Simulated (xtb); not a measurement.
Someone meant to run GFN2-xTB (xtb 6.7.1) on Br$_{2}$Ga (SMILES [Br][Ga][Br]), doublet, geometry from GFN2-xTB (such geometries of metal compounds can be far from the true shape) (the spin is typed, not shown lowest).

Here is a job for xtb.
```
$ xtb mol.xyz --gfn 2 --chrg 0 --uhf 1 --json

# file mol.xyz
4

Ga    0.74424172    0.37193216    0.26857298
Br   -0.64309419    1.40267683   -1.42078963
Br   -0.01609134   -1.73210247    1.18291070
```

Output, abridged:

```
########################################################################
[ERROR] Program stopped due to fatal error
-2- reading geometry input 'mol.xyz' failed
-1- Error: Atom number missmatch in xyz file
 --> mol.xyz:1:1
  |
1 | 4
  | ^ found 3 atoms in input
  |
########################################################################
```

Find the mistake and give the fix.

The first line of the XYZ file counts one atom too many. The program stops before any SCF cycle: `-1- Error: Atom number missmatch in xyz file`. Mend: give the true count.
```diff
 # file mol.xyz
-4
+3
```
The mended run converges to -9.46824 Eh.
